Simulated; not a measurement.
Neutral plutonium, 94 electrons, occupied as [Rn] 5f6 7s2 (the NIST ground configuration).

Method: non-relativistic Kohn-Sham, BLYP, spin-polarised, spherical densities, point nucleus; open shells are filled with parallel spins first (spin-orbit coupling, left out, can overturn this in heavy ions); relativity is left out, which matters for an element this heavy; computed with a radial shooting solver on a logarithmic mesh with Libxc functionals.

Energy parts (eV):
total: -735090.15
kinetic: 734969.34
electron-nucleus: -1744122.23
Hartree: 286367.28
exchange-correlation: -12304.54

Orbitals (lengths in bohr, moments of r in powers of bohr):
orbital  occ.  eigenvalue (eV)      <r>
1s up       1        -105050.8  0.01608
1s down     1        -105050.8  0.01608
2s up       1        -18293.99  0.06726
2s down     1        -18293.94  0.06726
2p up       3        -17713.01  0.05670
2p down     3        -17712.98  0.05670
3s up       1        -4637.639   0.1672
3s down     1        -4636.784   0.1672
3p up       3        -4352.000   0.1585
3p down     3        -4351.216   0.1585
3d up       5        -3818.070   0.1372
3d down     5        -3817.497   0.1372
4s up       1        -1177.978   0.3555
4s down     1        -1177.656   0.3555
4p up       3        -1045.183   0.3545
4p down     3        -1044.838   0.3545
4d up       5        -797.2828   0.3499
4d down     5        -796.8646   0.3499
4f up       7        -453.0937   0.3351
4f down     7        -452.4267   0.3350
5s up       1        -254.6183   0.7312
5s down     1        -251.6104   0.7294
5p up       3        -202.6679   0.7614
5p down     3        -199.5018   0.7594
5d up       5        -111.6518   0.8442
5d down     5        -108.1928   0.8421
5f up       6          -9.2091    1.241
5f down     0          -5.9178    1.292
6s up       1         -35.6836    1.648
6s down     1         -33.3174    1.676
6p up       3         -21.4722    1.867
6p down     3         -19.6107    1.913
7s up       1          -3.1342    4.754
7s down     1          -2.9674    4.882

The highest occupied level is 7s down at -2.967 eV. The configuration is held as typed, so some empty levels lie below it. Spin moment in Bohr magnetons: 6. For comparison, the ionisation energy in NIST's Atomic Spectra Database is 6.026 eV (measured). In exact Kohn-Sham theory the highest level is minus the ionisation energy, but local and semilocal functionals leave it too shallow, through self-interaction and a potential that decays too fast; potentials with the right tail come closer. The spin density at the nucleus is 0.197 e/bohr^3 (1s 0.004, 2s -0.315, 3s -0.832, 4s 0.250, 5s -3.919, 6s 4.496, 7s 0.513). The electron density at the nucleus is 6e+05 e/bohr^3. Virial ratio -V/T = 2.00016. Summed over all electrons, <r^2> = 112.2 bohr^2, which gives a Langevin (diamagnetic) susceptibility term of -88.9 x 10^-6 cm^3/mol. The density falls to 0.001 e/bohr^3 at r = 5.50 bohr.

The run behind this took 0.29 s (wall time) on one thread (processor not recorded).
